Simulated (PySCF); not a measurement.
Finite-field polarisability of Co⁺ (cobalt, charge +1)

[Ar] 3d8, high-spin 3F determinant. Computed with PySCF 2.14 in aug-cc-pVDZ (7s6p4d2f, 59 functions), with no relativity, point nucleus. Frozen: [Ar]. Energy changes in a uniform field (μhartree):

```
axis  F (au)        HF       MP2      CCSD   CCSD(T)
   x  0.0057  -101.758  -134.191  -126.661  -133.215
   x  0.0114  -407.219  -537.159  -507.003  -533.301
   y  0.0057  -101.758  -134.191  -126.661  -133.215
   y  0.0114  -407.219  -537.159  -507.003  -533.301
   z  0.0057  -101.758  -134.191  -126.661  -133.215
   z  0.0114  -407.219  -537.159  -507.003  -533.301
```

(1) Derive α along x at CCSD(T) from the two fields.

(2) And the mean polarisability at each level?

A double-zeta set is small for polarisabilities.

Results:

(1) With ΔE = −αF²/2 − γF⁴/24, α = −(16 ΔE(F) − ΔE(2F))/(6F²) = 8.198 bohr³.

(2) HF 6.263, MP2 8.258, CCSD 7.795, CCSD(T) 8.198 bohr³.
